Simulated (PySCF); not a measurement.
# RaH₃⁻: from structure and modes to constants

Level of theory: PBE0 in PySCF with Ra cc-pVTZ-X2C, H x2c-TZVPall; spin-free X2C, no spin–orbit coupling; density-fitted integrals.

The singlet minimum has D3h symmetry. Masses (u): Ra 226.02540, H 1.00782.

```xyz
4
charge -1 multiplicity 1, angstrom
Ra    0.0000    0.0000    0.0000
H     2.5413    0.0000    0.0000
H    -1.2707    2.2008    0.0000
H    -1.2707   -2.2008    0.0000
```

Harmonic wavenumbers (cm⁻¹): 115.3 (a2'', ×1), 347.8 (e', ×2), 848.8 (e', ×2), 945.1 (a1', ×1).

Q: What is the harmonic zero-point energy?

A: Half the sum of all 6 wavenumbers, 3454/2 = 1727 cm⁻¹, which is 20.7 kJ/mol (1 cm⁻¹ = 0.0119627 kJ/mol).

Q: Give the standard entropy (298.15 K, 1 bar) by its translational, rotational, vibrational and spin parts, and Cp.

A: Sackur–Tetrode with M = 229.05 u gives 176.6; rotation with symmetry number 6 gives 64.9; vibration 25.1; spin R ln 1 = 0.0. The total is 266.6 J/(mol K), and Cp = 4 R + 28.0 = 61.2 J/(mol K).

This need not be the most stable arrangement of these atoms. The lowest empty level of this anion is unbound, so it and the gap depend on the basis. The basis has no diffuse functions, which an anion would want. No spin–orbit coupling is included, which matters more the heavier the element.
